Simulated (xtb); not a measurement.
xtb input (GFN2-xTB):

```bash
xtb mol.xyz --gfn 2 --ohess tight --chrg 0 --uhf 1
```
mol.xyz:
```
13

C     -1.85709999     0.38061586     0.07728074
C     -0.55857383    -0.14544565    -0.36449167
C      0.52445487    -0.00534089     0.67918682
C      1.89422100    -0.42761019     0.25807316
Cl     2.54801061     0.66529189    -1.08380855
Cl    -0.79319845    -1.87884840    -0.77747132
H     -1.81933353     1.50000410     0.34903552
H     -2.66607134     0.34684796    -0.63070712
H     -2.19493151    -0.07696237     1.01112348
H     -0.28502417     0.39507343    -1.35463760
H      0.59256140     1.10402011     1.01044399
H      1.98097354    -1.42155582    -0.09769391
H      2.65873423    -0.35361824     1.06458478
```

End of the output:

```
   ------------------------------------------------------------------------

         :::::::::::::::::::::::::::::::::::::::::::::::::::::
         ::                  THERMODYNAMIC                  ::
         :::::::::::::::::::::::::::::::::::::::::::::::::::::
         :: total free energy         -21.105346487770 Eh   ::
         ::.................................................::
         :: total energy              -21.169125530744 Eh   ::
         :: zero point energy           0.097311053513 Eh   ::
         :: G(RRHO) w/o ZPVE           -0.033532010539 Eh   ::
         :: G(RRHO) contrib.            0.063779042974 Eh   ::
         :::::::::::::::::::::::::::::::::::::::::::::::::::::

optimized geometry written to: xtbopt.xyz

           -------------------------------------------------
          | TOTAL ENERGY              -21.169125530744 Eh   |
          | TOTAL ENTHALPY            -21.062759500721 Eh   |
          | TOTAL FREE ENERGY         -21.105346487770 Eh   |
          | GRADIENT NORM               0.000334933622 Eh/α |
Note: The following floating-point exceptions are signalling: IEEE_UNDERFLOW_FLAG IEEE_DENORMAL
normal termination of xtb
          | HOMO-LUMO GAP               4.317032893951 eV   |
           -------------------------------------------------

------------------------------------------------------------------------
------------------------------------------------------------------------
 total:
 SCF:
 ANC optimizer:
 analytical hessian:
```
